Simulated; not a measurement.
The gradient vanishes at this geometry of C3H8Si2.

```xyz
13

Si     2.3576    -1.1870    -0.0197
C     -0.9423     1.4163    -0.2396
Si    -0.9012    -1.3682     0.5032
C     -0.0403     0.2362    -0.0599
C      1.2915     0.3166    -0.2843
H      3.6855    -0.5224    -0.3763
H     -1.4722     1.6441     0.6920
H     -1.7235     1.1971    -0.9761
H     -0.3926     2.3041    -0.5599
H     -0.7414    -2.4706    -0.4765
H     -2.3512    -1.0354     0.5927
H     -0.4485    -1.8082     1.8463
H      1.6820     1.2849    -0.6065
```
Charge 0, spin multiplicity 1.

Problem. Minimum or saddle, according to PBE0/def2-TZVP, restricted?

Solution. Minimum. Vibrational wavenumbers (cm⁻¹): 55, 128, 142, 188, 222, 283, 343, 354, 561, 647, 651, 742, 851, 859, 917, 928, 953, 1000, 1044, 1114, 1279, 1387, 1455, 1459, 1586, 2027, 2207, 2237, 2245, 3028, 3085, 3092, 3124. Another start of this set ends 1.19 eV lower at this level (C1C[Si][SiH2]C1; C1).
